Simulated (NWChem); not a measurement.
System: BH2OClF2; SMILES of its parts FB(F)Cl.O

NWChem input:

```
start job
memory heap 200 mb stack 900 mb global 1100 mb
geometry units angstroms noautosym nocenter noautoz
  B      0.267506     0.229207     0.003672
  F      0.724953     0.753721     1.162293
  F      0.764932     0.758490    -1.135660
  Cl    -0.062518    -1.544965    -0.002957
  O     -1.372535     0.986657    -0.027806
  H     -1.347996     1.613728    -0.774074
  H     -1.428511     1.520595     0.786013
end
basis spherical
  * library 6-31g*
end
dft
  xc hfexch
  iterations 150
end
property
  shielding
end
task dft property
```

Coordinates come from a B3LYP/6-31G* (spherical d) optimisation.

GIAO values for the isolated, static molecule; σ is the absolute isotropic shielding, δ = σ(reference) − σ with the isolated reference molecule computed at the same levels (11B: boron trifluoride, 19F: trichlorofluoromethane, 1H: tetramethylsilane, 17O: water).

Atoms are numbered as in the input.

**Question.** What results follow from this input? (Hartree-Fock/6-31G* (spherical d), GIAO.) Quantities: δ B1 (ppm); δ F2 (ppm); δ F3 (ppm); σ Cl4 (ppm); δ O5 (ppm); δ H6 (ppm); δ H7 (ppm).

**Answer.** The δ B1 (ppm) is 1.6 and the δ F2 (ppm) comes out as -81.8. The δ F3 (ppm) is -82.4, the σ Cl4 (ppm) is 967.3 and the δ O5 (ppm) is 53.1. The δ H6 (ppm) is 3.77. The δ H7 (ppm) is 3.74.
